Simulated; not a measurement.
`C1[CH2][Zn][SiH2]1` → 2 C• + 6 H• + Si• + Zn (atom)  (atomization)

Computed with an electronic-structure code on PBE0-D4/def2-TZVP structures; ΔE is electronic, products minus reactants. CCSD(T)/CBS adds triple-zeta CCSD(T) − MP2 to the extrapolated MP2 energy (def2 sets, frozen cores). This one scheme is used for every species, atoms too. Functionals use def2-TZVPP. B3LYP here is the variant with VWN-RPA as its local correlation; programs differ in this. No spin–orbit coupling; open shells (•) take unrestricted orbitals. Spin–orbit coupling would lower the free atoms: a little for C, Si. Scalar relativity is left out up to krypton.

```
             level  ΔE (kcal/mol)  difference from CCSD(T)/CBS
            PBE-D4          769.7                         13.4
         r2SCAN-D4          764.3                          8.0
           PBE0-D4          761.5                          5.2
          B3LYP-D4          753.7                         -2.6
           ωB97M-V          758.0                          1.7
               PBE          764.5                          8.2
            r2SCAN          763.1                          6.8
              PBE0          757.1                          0.8
             B3LYP          745.2                        -11.1
     HF/def2-TZVPP          551.3                       -205.0
    MP2/def2-TZVPP          745.7                        -10.6
SCS-MP2/def2-TZVPP          742.2                        -14.1
CCSD(T)/def2-TZVPP          738.3                        -18.0
    MP2/def2-QZVPP          756.4                          0.1
SCS-MP2/def2-QZVPP          754.4                         -1.9
    CCSD/CBS(def2)          744.2                        -12.1
       CCSD(T)/CBS          756.3                            0
```

Largest T1 diagnostic among the species: 0.017.

The D4 term adds +8.5 kcal/mol with B3LYP and +4.4 kcal/mol with PBE0; it sums over pairs of atoms, weighted by their polarisabilities, and B3LYP, whose exchange is more repulsive, gets the larger term. From PBE to PBE0 (25 % exact exchange), in def2-TZVPP and without D4, ΔE moves by −7.5 kcal/mol: exact exchange takes away binding that semilocal exchange gives to molecules.

For atomizations the MP2-based limit and the directly extrapolated one differ by several kJ/mol either way, and by 10 to 25 for some Ge, Se and Sn compounds, so smaller differences from it don't rank the levels.

Wall times of runs on species here (10 atoms): PBE-D4/def2-TZVPP single point, 3.3 s; PBE0-D4/def2-TZVPP single point, 4.4 s; B3LYP-D4/def2-TZVPP single point, 7 s; r2SCAN-D4/def2-TZVPP single point, 7 s; wB97M-V/def2-TZVPP single point, 16 s; PBE0-D4/def2-TZVP relaxation, 52 s. They ran on 4 threads of Arm Neoverse V1. The hosts were shared, and the program was a development build.
